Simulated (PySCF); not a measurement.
NICS in rings of unrelated molecules.

NICS is the negative of the GIAO shielding at a point without a nucleus: at the ring centre (0) and 1 Å above and below it (1); zz is the component along the ring normal. Level: GIAO PBE0/pcSseg-1 (PySCF, non-relativistic, gas phase) on the GFN2-xTB geometries, one conformer each. Atom numbers follow the mapped SMILES.

Question: Order these rings by mean NICS(1)zz, lowest (most negative) first (ppm).
A. ring P4–C5–C7 in `[CH:1]#[C:2][CH2:3][P:4]1[C@H:5]([CH3:6])[C@@H:7]1[CH3:8]`
B. ring Si3–O5–C6–C7–Si8–O9 in `[CH2:1]=[CH:2][Si@:3]1([Cl:4])[O:5][CH2:6][CH2:7][SiH2:8][O:9]1`
C. ring P3–C5–C6–C7–C8 in `[CH2:1]=[CH:2][P+:3]1([CH3:4])[CH2:5][CH:6]=[CH:7][CH2:8]1` (charge +1)
D. ring N2–C3–C4–N5–P7 in `[CH3:1][N:2]1[CH:3]=[CH:4][N:5]([CH3:6])[PH2+:7]1` (charge +1)
E. ring C3–P4–C5–C6–P7 in `[CH3:1][O:2][c:3]1[p:4][cH:5][cH:6][p-:7]1` (charge -1)
F. ring C2–C3–P4–C6–C7 in `[CH3:1][c:2]1[cH:3][p:4]([CH3:5])[cH:6][c:7]1[CH3:8]`

Answer: E (-27.0), A (-22.8), F (-10.6), D (-6.7), C (-3.4), B (3.0).

```csv
SMILES,ring,NICS(0),NICS(1),NICS(1)zz,HOMA,rms pucker (Å),ring atoms with four or more neighbours
COc1pcc[p-]1,5-membered ring with 2 P; formal bonds all aromatic,-11.9,-10.8,-27.0,0.75,0.00,0
C#CCP1[C@H](C)[C@@H]1C,3-membered ring with P; formal bonds all single,-38.7,-9.4,-22.8,–,0.00,2
Cc1cp(C)cc1C,5-membered ring with P; bonds drawn aromatic by RDKit's count,-4.1,-6.0,-10.6,0.05,0.04,0
CN1C=CN(C)[PH2+]1,"5-membered ring with 2 N and P; formal bonds 1 double, 4 single",-8.6,-3.9,-6.7,–,0.01,1
C=C[P+]1(C)CC=CC1,"5-membered ring with P; formal bonds 1 double, 4 single",-3.3,-3.5,-3.4,–,0.02,3
C=C[Si@]1(Cl)OCC[SiH2]O1,6-membered ring with 2 O and 2 Si; formal bonds all single,-1.8,-0.9,3.0,–,0.20,4
```

NICS(0) gives another order. The isotropic NICS(1) gives the same order. HOMA uses Krygowski's 1993 parameters; it is left out where a ring has a four-coordinate atom, a triple bond, no multiple bond or a kind of bond without parameters. NICS(1) and NICS(1)zz are means over the two faces.

Cost: 6 timed runs behind this (PBE0/pcSseg-1 NMR shielding; inputs of 12 to 20 atoms) took 14 to 77 s of wall time each (median 40 s), on one thread of Arm Neoverse N1 or Arm Neoverse V1 (where recorded). Some hosts were shared, so the times are rough.
